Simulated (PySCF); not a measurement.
Pauling's electronegativity from computed bond energies: partners of F

PBE in PySCF with def2-SVP on every atom (core potentials on Rb, Cs, At), for the lowest determinant that a PBE0 search found; no spin–orbit coupling. De of F2 is 2.42 eV.

| B | De(B₂) (eV) | De(FB) (eV) |
| --- | --- | --- |
| Rb | 0.53 | 4.65 |
| At | 1.92 | 3.07 |
| Cs | 0.48 | 4.98 |

Question: With Δ = De(FB) − [De(F₂) + De(B₂)]/2, give Δ and the electronegativity difference √(Δ/eV).

Answer: 

```tsv
B	Δ (eV)	√Δ
Rb	3.17	1.78
At	0.90	0.95
Cs	3.53	1.88
```

The rule was made for single bonds and measured bond energies; here it is fed with computed well depths. With the arithmetic mean Δ turns negative when the two homonuclear bonds differ much, as for alkali hydrides.

Closed-shell solutions of metal pairs were not tested for spin polarisation, which can lower them a little. Weak bonds: Cs2. Basis-set superposition, not corrected here, can be much of De in a small basis, most of all at correlated wavefunction levels. Functionals without a dispersion term scatter widely for such bonds, and LDA overbinds them. These are scalar-relativistic numbers at best; spin–orbit coupling would shift them, the dissociation energy most.
